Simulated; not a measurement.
Sm37+, configuration [Ar] 3d7. Calculated with a radial shooting solver on a logarithmic mesh with Libxc functionals: Dirac Kohn-Sham, PBE, spin-unpolarised, spherical densities, finite nucleus; open shells fill j = l - 1/2 first; Fermi nuclear charge, rms radius 5.0819 fm.

Normalised radial functions P(r) = r R(r) (large component), r in bohr:

| r | 2p3/2 | 3s1/2 | 3d5/2 |
|---|---|---|---|
| 0.001005 | 0.0065 | 0.2100 | 0.0000 |
| 0.001395 | 0.0122 | 0.2740 | 0.0000 |
| 0.001952 | 0.0230 | 0.3558 | 0.0001 |
| 0.002709 | 0.0427 | 0.4521 | 0.0002 |
| 0.003761 | 0.0782 | 0.5618 | 0.0005 |
| 0.005221 | 0.1418 | 0.6757 | 0.0014 |
| 0.007247 | 0.2524 | 0.7741 | 0.0035 |
| 0.01006 | 0.4390 | 0.8209 | 0.0087 |
| 0.01397 | 0.7388 | 0.7612 | 0.0214 |
| 0.01939 | 1.1888 | 0.5282 | 0.0509 |
| 0.02691 | 1.7986 | 0.0743 | 0.1162 |
| 0.03736 | 2.5015 | -0.5617 | 0.2517 |
| 0.05228 | 3.1124 | -1.1740 | 0.5154 |
| 0.07258 | 3.2852 | -1.3047 | 0.9404 |
| 0.1007 | 2.7985 | -0.5718 | 1.5076 |
| 0.1399 | 1.7833 | 0.8886 | 2.0377 |
| 0.1942 | 0.7675 | 2.1251 | 2.1993 |
| 0.2695 | 0.1938 | 2.1371 | 1.7588 |
| 0.3741 | 0.0236 | 1.1533 | 0.9393 |
| 0.5194 | 0.0011 | 0.3087 | 0.2887 |
| 0.721 | 0.0000 | 0.0333 | 0.0409 |

2p3/2: eigenvalue -8329.4 eV, 0 radial nodes, <r> = 0.0869 bohr, 90 % of the charge inside 0.141 bohr. 3s1/2: eigenvalue -3211.6 eV, 2 radial nodes at r = 0.0281, 0.116 bohr, <r> = 0.245 bohr, 90 % of the charge inside 0.359 bohr. 3d5/2: eigenvalue -2625.1 eV, 0 radial nodes, <r> = 0.218 bohr, 90 % of the charge inside 0.336 bohr.

The run behind this needed 0.1 s (wall time) on one thread (processor not recorded).
